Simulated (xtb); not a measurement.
xtb input:

```bash
xtb mol.xyz --gfn 2 --sp --chrg -1 --uhf 0
```
mol.xyz:
```
2

F     -0.00000000    -0.00000000    -1.11767544
S      0.00000000     0.00000000     0.62869244
```

Problem. What final total energy does it print?

Solution. -8.17749 Eh (GFN2-xTB).
